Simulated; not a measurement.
All-electron atom: Am I in [Rn] 5f7 7s1.5 6f0.5 (fractional occupations, a model configuration). All-electron calculation, scalar-relativistic Kohn-Sham, exchange-only LDA, spin-polarised, spherical densities, point nucleus; open shells are filled with parallel spins first (spin-orbit coupling, left out, can overturn this in heavy ions). Program: a radial shooting solver on a logarithmic mesh with Libxc functionals.

Unscreened Slater integrals over Kohn-Sham orbitals (cm^-1). They are taken over the spin-up orbitals. Empty in this configuration: 6d.

| integral | value |
|---|---|
| F0(6f,6f) | 6756.3 |
| F2(6f,6f) | 4131.8 |
| F4(6f,6f) | 2881.9 |
| F6(6f,6f) | 2180.8 |
| F0(6f,5f) | 8043.9 |
| F2(6f,5f) | 33.873 |
| F4(6f,5f) | 0.92174 |
| F6(6f,5f) | 0.25070 |
| G0(6f,5f) | 0.41145 |
| G2(6f,5f) | 0.34020 |
| G4(6f,5f) | 0.23679 |
| G6(6f,5f) | 0.17668 |
| F0(6f,7s) | 8043.3 |
| G3(6f,7s) | 3.0509 |
| F0(6f,6p) | 8043.7 |
| F2(6f,6p) | 50.013 |
| G2(6f,6p) | 0.11842 |
| G4(6f,6p) | 0.10260 |
| F0(6f,6d) | 8043.4 |
| F2(6f,6d) | 186.45 |
| F4(6f,6d) | 15.080 |
| G1(6f,6d) | 4.3747 |
| G3(6f,6d) | 2.5530 |
| G5(6f,6d) | 1.7542 |
| F0(5f,5f) | 150930 |
| F2(5f,5f) | 73073 |
| F4(5f,5f) | 47106 |
| F6(5f,5f) | 34371 |
| F0(5f,7s) | 65037 |
| G3(5f,7s) | 4324.6 |
| F0(5f,6p) | 125640 |
| F2(5f,6p) | 56527 |
| G2(5f,6p) | 39801 |
| G4(5f,6p) | 28781 |
| F0(5f,6d) | 78721 |
| F2(5f,6d) | 23478 |
| F4(5f,6d) | 12202 |
| G1(5f,6d) | 15078 |
| G3(5f,6d) | 10506 |
| G5(5f,6d) | 7695.9 |
| F0(7s,7s) | 51565 |
| F0(7s,6p) | 63532 |
| G1(7s,6p) | 6265.6 |
| F0(7s,6d) | 55183 |
| G2(7s,6d) | 23352 |
| F0(6p,6p) | 113830 |
| F2(6p,6p) | 61888 |
| F0(6p,6d) | 76287 |
| F2(6p,6d) | 31862 |
| G1(6p,6d) | 32243 |
| G3(6p,6d) | 19924 |
| F0(6d,6d) | 61398 |
| F2(6d,6d) | 30799 |
| F4(6d,6d) | 19886 |

Derived for the open shells (J is the average intra-shell exchange parameter used in DFT+U). 5f: F4/F2 = 0.645, F6/F2 = 0.470, J = (286 F2 + 195 F4 + 250 F6)/6435 = 6010 cm^-1. 6f: F4/F2 = 0.697, F6/F2 = 0.528, J = (286 F2 + 195 F4 + 250 F6)/6435 = 355.7 cm^-1.

The run behind this needed 0.46 s on one thread (processor not recorded).
